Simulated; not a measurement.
All-electron atom: Ni in [Ar] 3d8 4s2.

Calculated with a radial shooting solver on a logarithmic mesh with Libxc functionals: Dirac Kohn-Sham, BLYP, spin-unpolarised, spherical densities, finite nucleus; open shells fill j = l - 1/2 first; Fermi nuclear charge, rms radius 3.7757 fm.

Energy parts (eV):
| part | energy |
|---|---|
| total | -41386.618 |
| kinetic | 42058.366 |
| electron-nucleus | -99423.363 |
| Hartree | 17709.810 |
| exchange-correlation | -1731.431 |

Orbitals (lengths in bohr, moments of r in powers of bohr; <r^-3> diverges for s and p1/2):
orbital  occ.  eigenvalue (eV)       <r^4>   <1/r>  <r^-3>
1s1/2       2        -8212.565  0.00003982   28.09       -
2s1/2       2        -981.5665    0.008728   6.097       -
2p1/2       2        -856.4063    0.006340   6.050       -
2p3/2       4        -838.9062    0.006667   5.925   607.3
3s1/2       2        -110.7199      0.6544   1.925       -
3p1/2       2         -72.6385      0.8804   1.794       -
3p3/2       4         -70.4217      0.9289   1.764   77.45
3d3/2       4          -8.9039       5.898   1.365   7.072
3d5/2       4          -8.6643       6.139   1.356   6.905
4s1/2       2          -5.5989       153.3  0.4661       -
4p1/2       0          -1.2284        1240  0.2995       -
4p3/2       0          -1.1776        1334  0.2940   1.780

The highest occupied level is 4s1/2 at -5.599 eV. Summed over all electrons, <r^2> = 35.68 bohr^2, which gives a Langevin (diamagnetic) susceptibility term of -28.3 x 10^-6 cm^3/mol.

Timing: the run behind this took 0.13 s (wall time) on one thread (processor not recorded).
